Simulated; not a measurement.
Worked example: C4H10S + B(CH3)2(SiH3) → C4H12Si + B(CH3)2(SH)

Gas-phase species: C4H10S (2-methyl-2-propanethiol) `CC(C)(C)S`, singlet; B(CH3)2(SiH3), singlet; C4H12Si `CC(C)(C)[SiH3]`, singlet; B(CH3)2(SH), singlet. The partners trade SH for SiH3: C–SH and B–SiH3 bonds give way to C–SiH3 and B–SH.

Shapes, held fixed at every level: PBE0-D4/def2-TZVP. Flexible molecules stand in one conformer, not always the lowest. Programs: an electronic-structure code. Electronic energies: no zero-point or thermal term.

At CCSD(T)/CBS estimate; 1 Eh = 2625.50 kJ/mol:

```
      species  energy (Eh)
       C4H10S  -556.019742
B(CH3)2(SiH3)  -395.385824
      C4H12Si  -448.518389
  B(CH3)2(SH)  -502.939183
```

Problem. Work out ΔE of the reaction at this level.

Solution. 
1. Products less reactants: (-448.518389) + (-502.939183) − [(-556.019742) + (-395.385824)] = -0.052006 Eh = -136.5 kJ/mol.

Other levels give -145.6 (MP2/def2-TZVPP) to -135.3 kJ/mol (HF/def2-TZVPP). No measured value is set beside it here. The CBS estimate extrapolates MP2 from def2-TZVPP and def2-QZVPP and adds CCSD(T) − MP2 in the triple-zeta set, cores frozen.

Time and hardware: 23 timed runs behind this (inputs of 11 to 17 atoms) needed 2.2 s to 5.2 min of wall time each (median 7.5 s), on 2 to 4 threads of various Arm Neoverse and Intel Xeon processors (where recorded). Some hosts were shared, so the times are rough. The program was a development build.
